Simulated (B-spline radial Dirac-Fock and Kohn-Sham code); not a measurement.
**Core and valence levels of Mt⁷³⁺**

System: the Mt⁷³⁺ ion, [Ar] 3d10 4s2 4p6 (predicted ground configuration); nuclear rms radius 6.0196 fm (A = 277).

Input of the calculation (task.json; shells as n, l, electrons):

```json
{"items": [{
  "Z": 109,
  "q": 73,
  "cfg": [[1, 0, 2], [2, 0, 2], [2, 1, 6], [3, 0, 2], [3, 1, 6], [3, 2, 10], [4, 0, 2], [4, 1, 6]],
  "A": 277,
  "rrms": 6.0196,
  "do": ["binding"]
}]}
```

Run with: `python xray_run.py task.json out`

The computed values come from a radial B-spline solver: multi-electron Dirac-Fock with separately optimised hole states, Breit and Lamb-shift corrections added in first order. No correlation. Energies are counted from the vacuum level.

All terms are in eV, carry their sign (relaxation lowers the binding energy) and add up to the binding energy; ⟨r⟩ is the mean radius of the orbital in the initial state.

| subshell | −ε (Koopmans) | relaxation | Breit | QED | binding energy | ⟨r⟩ (bohr) |
| --- | --- | --- | --- | --- | --- | --- |
| K (1s) | 183736.2 | -77.37 | -893.64 | -477.30 | 182287.9 | 0.010 |
| L1 (2s) | 40966.6 | -28.81 | -125.14 | -89.52 | 40723.1 | 0.042 |
| L2 (2p1/2) | 39928.1 | -35.80 | -205.50 | -16.75 | 39670.0 | 0.033 |
| L3 (2p3/2) | 30604.7 | -25.84 | -92.11 | -13.42 | 30473.4 | 0.046 |
| M1 (3s) | 14378.1 | -6.56 | -29.21 | -21.03 | 14321.3 | 0.110 |
| M2 (3p1/2) | 13907.0 | -7.87 | -46.86 | -4.58 | 13847.7 | 0.102 |
| M3 (3p3/2) | 11571.4 | -5.32 | -20.47 | -4.23 | 11541.4 | 0.124 |
| M4 (3d3/2) | 10872.7 | -7.43 | -19.43 | 1.07 | 10846.9 | 0.106 |
| M5 (3d5/2) | 10456.4 | -6.51 | -13.28 | 0.16 | 10436.8 | 0.112 |
| N1 (4s) | 6887.7 | -0.87 | -10.04 | -7.08 | 6869.7 | 0.223 |
| N2 (4p1/2) | 6656.7 | -1.07 | -15.50 | -1.49 | 6638.7 | 0.217 |
| N3 (4p3/2) | 5851.7 | -0.72 | -6.73 | -1.50 | 5842.7 | 0.248 |

For the deepest level, K (1s), the Breit terms make up -0.490 % of the binding energy, QED -0.262 % and orbital relaxation -0.042 %.

Spin-orbit splittings: 2p 9196.7 eV, 3p 2306.3 eV, 3d 410.1 eV, 4p 795.9 eV.

Going to the tabulated ground configuration of the next ion removes an electron from N3 (4p3/2), computed at 5842.7 eV. NIST lists 5840 ± 90 eV as the ionisation energy of this species (theoretical), -2.73 eV from the computed value, within the stated uncertainty.
